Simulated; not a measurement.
Calculated with an electronic-structure code (gas phase, PBE0-D4/def2-TZVP geometries, no zero-point term in ΔE). CBS: MP2 limit from def2 TZ/QZ plus the TZ coupled-cluster correction, frozen cores. DFT in def2-TZVPP. B3LYP here is the variant with VWN-RPA as its local correlation; programs differ in this. One conformer a species, not always the lowest.

Consider the ligand exchange at a B–C bond: `BC[SiH2]CC` + `C[SiH](S)Cl` → `BS[SiH](C)Cl` + `CC[SiH2]C`.

```
             level  ΔE (kcal/mol)  difference from CCSD(T)/CBS
            PBE-D4          -17.6                         -0.6
         r2SCAN-D4          -17.4                         -0.4
           PBE0-D4          -17.1                         -0.1
          B3LYP-D4          -17.0                          0.0
           ωB97X-V          -16.5                          0.5
           ωB97M-V          -16.3                          0.7
            B2PLYP          -17.4                         -0.4
               PBE          -17.7                         -0.7
            r2SCAN          -17.4                         -0.4
              PBE0          -17.2                         -0.2
             B3LYP          -17.2                         -0.2
     HF/def2-TZVPP          -16.2                          0.8
    MP2/def2-TZVPP          -17.6                         -0.6
SCS-MP2/def2-TZVPP          -17.2                         -0.2
   CCSD/def2-TZVPP          -16.6                          0.4
CCSD(T)/def2-TZVPP          -17.1                         -0.1
     HF/def2-QZVPP          -16.0                          1.0
    MP2/def2-QZVPP          -17.4                         -0.4
SCS-MP2/def2-QZVPP          -17.1                         -0.1
      HF/CBS(def2)          -16.0                          1.0
     MP2/CBS(def2)          -17.5                         -0.5
    CCSD/CBS(def2)          -16.5                          0.5
       CCSD(T)/CBS          -17.0                            0
```

Largest T1 diagnostic among the species: 0.012.

In def2-TZVPP, CCSD(T) changes the Hartree–Fock value by −0.9 kcal/mol (the triples alone add −0.5 kcal/mol) and MP2 changes it by −1.3 kcal/mol.

CCSD(T)/CBS has its own doubt, a few kJ/mol and more with outer-core shells, so smaller differences from it don't rank the levels.

Wall times of runs on species here (9 to 16 atoms): PBE-D4/def2-TZVPP single point (4 runs), 1.8 to 4.3 s each; r2SCAN-D4/def2-TZVPP single point (4 runs), 2.8 to 7.5 s each; B3LYP-D4/def2-TZVPP single point (4 runs), 3.2 to 8.5 s each; wB97M-V/def2-TZVPP single point (4 runs), 7 to 19 s each; PBE0-D4/def2-TZVP relaxation (4 runs), 13 to 67 s each; PBE0-D4/def2-TZVP vibrational analysis (3 runs), 1.8 to 2.1 min each. They ran on 2 to 4 threads of various Arm Neoverse and Intel Xeon processors (where recorded). Some hosts were shared, so the times are rough. The program was a development build.
